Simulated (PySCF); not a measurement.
This PySCF input asks for the NMR shieldings of `C[C](CC)(C)[GaH][AsH2]`, C$_{5}$H$_{14}$AsGa; the geometry comes from GFN2-xTB.

```python
import basis_set_exchange as bse
import numpy as np
from pyscf import gto, dft
from pyscf.prop import nmr

atoms = """
C    -1.914254   -1.385981   -0.112945
C    -1.109201   -0.652120    0.952660
C    -0.158381    0.403714    0.371464
C    -0.939137    1.542350   -0.287279
C     0.711933    0.951508    1.508057
Ga    1.142453   -0.464898   -1.030732
As    3.380163   -1.309402   -0.450526
H    -1.238825   -1.793233   -0.877526
H    -2.472304   -2.211586    0.325120
H    -2.619322   -0.718237   -0.601349
H    -1.796852   -0.182462    1.665684
H    -0.510317   -1.385336    1.509364
H    -1.695274    1.952043    0.386211
H    -0.256427    2.347709   -0.569484
H    -1.432427    1.193190   -1.196166
H     1.361382    0.160562    1.903735
H     0.106374    1.334134    2.332309
H     1.349775    1.763042    1.147467
H     0.589827   -0.431429   -2.586715
H     3.732623   -1.245870   -1.916137
H     3.759270    0.149243   -0.318982
"""
names = dict.fromkeys(["C", "Ga", "As", "H"], "pcSseg-1")
basis = {el: gto.basis.parse(bse.get_basis(n, elements=[el], fmt="nwchem")) for el, n in names.items()}
mol = gto.M(atom=atoms, basis=basis, charge=0, verbose=0)
mf = dft.RKS(mol, xc="PBE0")
mf.grids.level = 2
mf.grids.alignment = dft.numint.BLKSIZE   # the property module wants whole blocks of grid points
mf.conv_tol = 1e-9
mf.kernel()

calc = nmr.RKS(mf)   # GIAO
C = mf.mo_coeff
Co = C[:, mf.mo_occ > 0]
resp = mf.gen_response(singlet=True, hermi=2)
def vind(x):   # induced exchange potential for any number of trial vectors
    d = np.einsum("pi,xij,qj->xpq", C, 2 * x.reshape(-1, C.shape[1], Co.shape[1]), Co, optimize=True)
    return np.einsum("xpq,pi,qj->xij", resp(d - d.transpose(0, 2, 1)), C, Co, optimize=True).ravel()
mo1, _ = nmr.rhf.solve_mo1(calc, with_cphf=vind)
sigma = calc.kernel(mo1)
for i, s in enumerate(sigma):   # ppm
    print("%2d %-2s %9.2f" % (i, mol.atom_pure_symbol(i), np.trace(s) / 3))
```

Q: What are the results?

A: 
```
 0 C     167.35
 1 C     145.84
 2 C     136.78
 3 C     159.58
 4 C     153.97
 5 Ga   1020.81
 6 As   1970.26
 7 H      31.19
 8 H      30.35
 9 H      30.03
10 H      30.58
11 H      29.66
12 H      30.86
13 H      30.45
14 H      29.42
15 H      29.84
16 H      30.51
17 H      30.42
18 H      23.47
19 H      29.63
20 H      30.21
```

These numbers come from an equivalent density-fitted implementation of the same equations, which agrees with the script to about 0.01 ppm for H and up to a few tenths of a ppm for heavy atoms, so last digits may differ.

Relativistic effects, spin–orbit coupling among them, are left out; they matter for As, Ga and for the light atoms bonded to it.

Size and cost of the density-fitted run: 237 basis functions, 2.3 min wall time on 1 thread of an Arm Neoverse N1, shared host; peak memory 1.2 GiB.
